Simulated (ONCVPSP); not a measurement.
# polonium (Po), ONCV: configuration errors across variants

Po (Z = 84), optimised norm-conserving Vanderbilt (ONCV), made with ONCVPSP 4.0.1 (LDA (Perdew-Wang 92), non-relativistic). Core [Kr] 4d10 4f14, reference 5s2 5p6 5d10 6s2 6p4. Waves: 5s+6s: rc 1.30 bohr, ncon 4, nbas 7, qcut 7.4 1/bohr, 2 projectors; 5p+6p: rc 1.65 bohr, ncon 4, nbas 7, qcut 9.5 1/bohr, 2 projectors; 5d: rc 1.10 bohr, ncon 3, nbas 8, qcut 9.8 1/bohr, 2 projectors, debl 0.5 Ha. Local part: polynomial inside 0.80 bohr (lpopt 5, dvloc0 0 Ha). Core correction: none.

In the d channel the program set the typed energies aside and used -1.386, 0.250 Ha.

All-electron excitation energies from the reference (eV): (1) 5s2 5p6 5d10 6s2 6p3 9.484; (2) 5s2 5p6 5d10 6s2 6p2 26.644; (3) 5s2 5p6 5d10 6s2 6p1 52.170; (4) 5s2 5p6 5d10 6s2 6p3.5 3.833.

2 further variants failed, have other tests or too few solved ones, and are left out.

A true bound ghost makes a file unfit for plane-wave use even where its test errors are small: the radial tests pick states by their node count and pass the ghost by.

Errors AE − PS in meV (a dash: test not solved or not reliable):

| change | (1) | (2) | (3) | (4) | bound ghosts | GHOST(+) flags above zero |
| --- | --- | --- | --- | --- | --- | --- |
| base | 0.0 | -0.4 | -1.7 | 0.0 | s | p |
| s: qcut 4.3 | 0.0 | -0.1 | -0.8 | 0.0 | s | p |
| s: qcut 5.5 | 0.0 | -0.2 | -1.1 | 0.0 | s | p |
| s: qcut 7.6 | 0.0 | -0.4 | -1.8 | 0.0 | s | p |
| s: qcut 8.3 | 0.0 | -0.5 | -2.0 | 0.0 | s | p |
| s: qcut 9.2 | 0.0 | -0.5 | -2.2 | 0.0 | s | p |

Give the same row for: s: qcut 6.6.

0.0, -0.3, -1.4, 0.0; bound ghosts: s; GHOST(+) flags above zero: p.

Cost: 7 timed runs behind this needed 4.9 to 5 s of wall time each (median 4.9 s), on one thread (processor not recorded).
